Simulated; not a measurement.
Born–Oppenheimer molecular dynamics of C2H9AlO2 (14 atoms, charge 0, multiplicity 1). It starts from a rough guess of a transition structure, not a stationary point.

All numbers below come from an electronic-structure code, UKS r2SCAN-D4/STO-3G.

* ensemble: NVE (velocity Verlet)
* time step: 0.5 fs
* steps asked: 119
* starting velocities drawn for: 600 K
* seed: 833067

Frames 0.5 fs apart, positions in Å, forces in eV/Å.

Velocities at 50.0 fs (Å/ps):

```
Al 8.96 2.32 8.45
C -4.53 19.83 15.54
C 0.84 -4.39 -3.18
O -10.26 -1.84 -13.94
H 16.67 -72.03 6.06
O -3.98 -13.64 -13.13
H -12.10 -0.70 -4.27
H -19.43 -9.13 54.43
H 26.71 22.65 33.06
H 8.80 5.81 -26.66
H 19.42 16.77 -15.93
H -40.09 -2.72 -21.88
H 41.37 38.92 37.98
H -11.35 0.05 -6.63
```

```xyz
14
Properties=species:S:1:pos:R:3:forces:R:3 time_fs=50.0 energy_less_start_eV=-1.326 T=1455
Al 0.205 -0.292 0.151 1.79 0.87 -0.82
C 0.482 1.655 0.916 -0.65 -6.09 0.57
C -1.402 -1.272 -0.106 -0.50 0.27 -0.28
O 1.556 -1.314 0.490 0.67 2.54 0.19
H 1.673 -0.297 -2.065 -3.56 0.85 0.00
O 0.584 -0.233 -1.850 0.79 0.84 -1.07
H -0.433 2.078 1.269 -0.88 0.76 0.04
H 1.213 2.374 0.718 1.23 1.58 -1.55
H 0.913 1.165 1.806 -0.12 0.56 0.68
H -1.242 -2.140 -0.760 0.13 -0.06 0.24
H -2.124 -0.663 -0.634 -0.51 0.35 -0.34
H -1.929 -1.611 0.780 0.02 -0.27 0.43
H 1.679 -2.300 0.414 -1.22 -0.46 -0.40
H 0.020 0.373 -2.611 2.82 -1.74 2.31
14
Properties=species:S:1:pos:R:3:forces:R:3 time_fs=50.5 energy_less_start_eV=-1.124 T=1327
Al 0.209 -0.291 0.155 1.67 0.85 -0.83
C 0.480 1.665 0.924 -0.82 -6.96 1.01
C -1.401 -1.275 -0.107 -0.56 0.36 -0.37
O 1.551 -1.315 0.483 0.56 3.45 0.19
H 1.677 -0.332 -2.062 -3.69 0.99 -0.09
O 0.583 -0.240 -1.856 0.84 0.70 -0.77
H -0.441 2.079 1.267 -0.94 0.80 0.14
H 1.205 2.371 0.744 1.79 2.25 -1.81
H 0.926 1.177 1.823 -0.47 0.65 0.34
H -1.238 -2.137 -0.773 0.09 0.02 0.36
H -2.115 -0.655 -0.643 -0.42 0.28 -0.29
H -1.949 -1.613 0.770 0.12 -0.27 0.34
H 1.698 -2.281 0.433 -1.06 -1.39 -0.41
H 0.018 0.371 -2.611 2.89 -1.74 2.19
14
Properties=species:S:1:pos:R:3:forces:R:3 time_fs=51.0 energy_less_start_eV=-1.009 T=1254
Al 0.214 -0.290 0.160 1.52 0.83 -0.83
C 0.477 1.672 0.932 -0.84 -7.40 1.33
C -1.401 -1.277 -0.109 -0.66 0.49 -0.44
O 1.546 -1.315 0.476 0.45 4.13 0.14
H 1.672 -0.364 -2.059 -3.64 1.11 -0.21
O 0.581 -0.247 -1.863 0.83 0.49 -0.33
H -0.450 2.081 1.265 -0.88 0.78 0.19
H 1.201 2.374 0.764 2.04 2.59 -1.96
H 0.939 1.191 1.842 -0.78 0.71 0.05
H -1.233 -2.134 -0.785 0.06 0.08 0.46
H -2.107 -0.645 -0.652 -0.30 0.16 -0.21
H -1.969 -1.615 0.760 0.23 -0.25 0.22
H 1.715 -2.265 0.450 -0.88 -2.11 -0.37
H 0.022 0.365 -2.607 2.85 -1.62 1.95
14
Properties=species:S:1:pos:R:3:forces:R:3 time_fs=51.5 energy_less_start_eV=-1.003 T=1249
Al 0.219 -0.288 0.164 1.33 0.80 -0.83
C 0.474 1.679 0.940 -0.63 -7.34 1.53
C -1.401 -1.279 -0.111 -0.79 0.64 -0.49
O 1.541 -1.315 0.469 0.41 4.42 0.06
H 1.659 -0.394 -2.056 -3.39 1.20 -0.35
O 0.579 -0.253 -1.870 0.78 0.20 0.27
H -0.461 2.086 1.264 -0.71 0.71 0.19
H 1.202 2.383 0.781 1.90 2.54 -1.99
H 0.949 1.206 1.860 -1.03 0.74 -0.18
H -1.228 -2.131 -0.796 0.02 0.12 0.55
H -2.100 -0.635 -0.661 -0.16 0.02 -0.10
H -1.988 -1.618 0.751 0.35 -0.22 0.08
H 1.730 -2.255 0.467 -0.74 -2.45 -0.29
H 0.034 0.355 -2.597 2.67 -1.38 1.55
14
Properties=species:S:1:pos:R:3:forces:R:3 time_fs=52.0 energy_less_start_eV=-1.089 T=1302
Al 0.224 -0.287 0.168 1.10 0.77 -0.83
C 0.472 1.684 0.949 -0.20 -6.81 1.59
C -1.401 -1.281 -0.113 -0.92 0.81 -0.52
O 1.536 -1.314 0.462 0.49 4.24 -0.01
H 1.637 -0.421 -2.055 -2.94 1.22 -0.51
O 0.578 -0.260 -1.877 0.68 -0.20 1.06
H -0.475 2.091 1.263 -0.44 0.60 0.15
H 1.207 2.398 0.792 1.40 2.11 -1.92
H 0.957 1.223 1.878 -1.23 0.73 -0.34
H -1.223 -2.127 -0.806 -0.01 0.14 0.60
H -2.093 -0.625 -0.671 -0.03 -0.13 0.01
H -2.006 -1.622 0.742 0.48 -0.17 -0.06
H 1.742 -2.250 0.483 -0.69 -2.35 -0.20
H 0.051 0.342 -2.584 2.32 -0.98 0.97
14
Properties=species:S:1:pos:R:3:forces:R:3 time_fs=52.5 energy_less_start_eV=-1.208 T=1375
Al 0.229 -0.285 0.171 0.82 0.75 -0.83
C 0.469 1.687 0.958 0.33 -5.97 1.55
C -1.401 -1.282 -0.115 -1.03 1.00 -0.54
O 1.531 -1.312 0.455 0.72 3.61 -0.04
H 1.609 -0.446 -2.055 -2.22 1.17 -0.69
O 0.576 -0.266 -1.883 0.51 -0.71 2.08
H -0.489 2.099 1.263 -0.11 0.46 0.09
H 1.216 2.418 0.799 0.67 1.43 -1.78
H 0.961 1.242 1.895 -1.35 0.70 -0.43
H -1.218 -2.124 -0.814 -0.03 0.14 0.63
H -2.086 -0.616 -0.681 0.08 -0.27 0.12
H -2.023 -1.625 0.733 0.60 -0.12 -0.18
H 1.754 -2.251 0.498 -0.75 -1.82 -0.14
H 0.075 0.326 -2.569 1.77 -0.36 0.17
14
Properties=species:S:1:pos:R:3:forces:R:3 time_fs=53.0 energy_less_start_eV=-1.281 T=1420
Al 0.234 -0.284 0.175 0.49 0.76 -0.83
C 0.466 1.690 0.967 0.84 -4.96 1.42
C -1.402 -1.284 -0.117 -1.11 1.20 -0.54
O 1.526 -1.310 0.449 1.08 2.68 -0.03
H 1.575 -0.467 -2.056 -1.17 0.99 -0.88
O 0.575 -0.273 -1.889 0.23 -1.34 3.32
H -0.503 2.108 1.262 0.24 0.30 0.01
H 1.226 2.441 0.802 -0.12 0.65 -1.60
H 0.963 1.262 1.911 -1.41 0.64 -0.47
H -1.213 -2.120 -0.821 -0.05 0.11 0.63
H -2.079 -0.607 -0.690 0.17 -0.40 0.22
H -2.039 -1.630 0.724 0.69 -0.08 -0.28
H 1.763 -2.256 0.513 -0.90 -1.04 -0.11
H 0.102 0.309 -2.553 1.02 0.49 -0.86
14
Properties=species:S:1:pos:R:3:forces:R:3 time_fs=53.5 energy_less_start_eV=-1.251 T=1400
Al 0.239 -0.282 0.179 0.12 0.78 -0.83
C 0.463 1.691 0.976 1.24 -3.93 1.21
C -1.402 -1.285 -0.119 -1.13 1.39 -0.52
O 1.522 -1.307 0.442 1.50 1.65 0.05
H 1.538 -0.486 -2.059 0.24 0.67 -1.09
O 0.573 -0.280 -1.895 -0.29 -2.01 4.72
H -0.517 2.117 1.262 0.58 0.14 -0.07
H 1.236 2.466 0.801 -0.85 -0.11 -1.39
H 0.961 1.284 1.926 -1.41 0.56 -0.43
H -1.209 -2.115 -0.826 -0.05 0.06 0.60
H -2.071 -0.599 -0.699 0.23 -0.50 0.29
H -2.053 -1.634 0.714 0.77 -0.03 -0.34
H 1.770 -2.264 0.528 -1.08 -0.17 -0.14
H 0.133 0.294 -2.539 0.14 1.52 -2.04
14
Properties=species:S:1:pos:R:3:forces:R:3 time_fs=54.0 energy_less_start_eV=-1.114 T=1314
Al 0.245 -0.281 0.183 -0.27 0.84 -0.82
C 0.461 1.692 0.986 1.49 -2.97 0.93
C -1.403 -1.286 -0.121 -1.09 1.57 -0.49
O 1.518 -1.304 0.435 1.94 0.65 0.15
H 1.502 -0.503 -2.066 1.93 0.20 -1.31
O 0.572 -0.287 -1.900 -1.13 -2.54 6.05
H -0.530 2.127 1.262 0.88 -0.02 -0.15
H 1.245 2.491 0.796 -1.44 -0.79 -1.19
H 0.956 1.308 1.940 -1.34 0.46 -0.34
H -1.204 -2.111 -0.830 -0.05 -0.01 0.55
H -2.063 -0.592 -0.708 0.25 -0.57 0.34
H -2.066 -1.638 0.703 0.81 0.00 -0.36
H 1.775 -2.272 0.543 -1.26 0.64 -0.20
H 0.163 0.282 -2.530 -0.69 2.56 -3.16
14
Properties=species:S:1:pos:R:3:forces:R:3 time_fs=54.5 energy_less_start_eV=-0.940 T=1207
Al 0.250 -0.279 0.186 -0.68 0.92 -0.80
C 0.459 1.692 0.996 1.58 -2.12 0.58
C -1.404 -1.287 -0.124 -0.99 1.73 -0.46
O 1.514 -1.301 0.428 2.34 -0.21 0.27
H 1.470 -0.520 -2.075 3.62 -0.36 -1.53
O 0.570 -0.295 -1.905 -2.28 -2.68 6.97
H -0.540 2.136 1.261 1.11 -0.17 -0.21
H 1.249 2.514 0.789 -1.88 -1.35 -0.99
H 0.948 1.332 1.953 -1.20 0.33 -0.19
H -1.200 -2.107 -0.833 -0.04 -0.08 0.48
H -2.055 -0.587 -0.715 0.23 -0.60 0.36
H -2.076 -1.643 0.691 0.81 0.02 -0.34
H 1.776 -2.279 0.557 -1.40 1.28 -0.27
H 0.192 0.276 -2.529 -1.22 3.29 -3.87
14
Properties=species:S:1:pos:R:3:forces:R:3 time_fs=55.0 energy_less_start_eV=-0.840 T=1146
Al 0.255 -0.277 0.190 -1.07 1.02 -0.77
C 0.457 1.691 1.006 1.54 -1.41 0.18
C -1.406 -1.287 -0.126 -0.82 1.86 -0.43
O 1.510 -1.298 0.421 2.69 -0.87 0.38
H 1.448 -0.538 -2.088 4.83 -0.84 -1.67
O 0.568 -0.303 -1.908 -3.43 -2.28 7.09
H -0.548 2.145 1.260 1.27 -0.30 -0.27
H 1.249 2.534 0.779 -2.15 -1.78 -0.79
H 0.936 1.357 1.965 -1.02 0.20 0.02
H -1.195 -2.102 -0.834 -0.02 -0.17 0.39
H -2.046 -0.583 -0.722 0.18 -0.60 0.35
H -2.084 -1.647 0.678 0.78 0.04 -0.27
H 1.775 -2.283 0.570 -1.48 1.72 -0.34
H 0.217 0.279 -2.537 -1.28 3.40 -3.87
14
Properties=species:S:1:pos:R:3:forces:R:3 time_fs=55.5 energy_less_start_eV=-0.885 T=1174
Al 0.260 -0.275 0.193 -1.45 1.15 -0.72
C 0.456 1.691 1.016 1.40 -0.83 -0.26
C -1.407 -1.287 -0.129 -0.59 1.95 -0.40
O 1.507 -1.295 0.414 2.97 -1.32 0.46
H 1.436 -0.558 -2.105 5.11 -1.08 -1.65
O 0.566 -0.311 -1.910 -4.07 -1.45 6.29
H -0.552 2.154 1.258 1.34 -0.40 -0.31
H 1.244 2.549 0.768 -2.29 -2.10 -0.61
H 0.923 1.383 1.978 -0.81 0.07 0.25
H -1.191 -2.099 -0.835 0.00 -0.25 0.30
H -2.036 -0.580 -0.727 0.10 -0.55 0.31
H -2.091 -1.651 0.665 0.72 0.04 -0.16
H 1.769 -2.282 0.583 -1.49 1.95 -0.39
H 0.240 0.289 -2.554 -0.93 2.82 -3.11
```

Of the whole run (60 fs, mean temperature of the second half 1606 K): The conserved energy stayed within 0.83 meV per atom of its start (net change 0.11 meV per atom), so the integration is sound. The system heated up, since it started high on the potential surface and ran downhill. A run of 0.059 ps of so small a system gives no equilibrium averages. The orbitals stay closed-shell, which can raise the energy where a bond breaks towards radicals; this wasn't checked here. Limits of this set-up: minimal basis.

Time of the run: 12 min on 1 thread of Arm Neoverse V2 (shared host), peak memory 0.18 GiB.
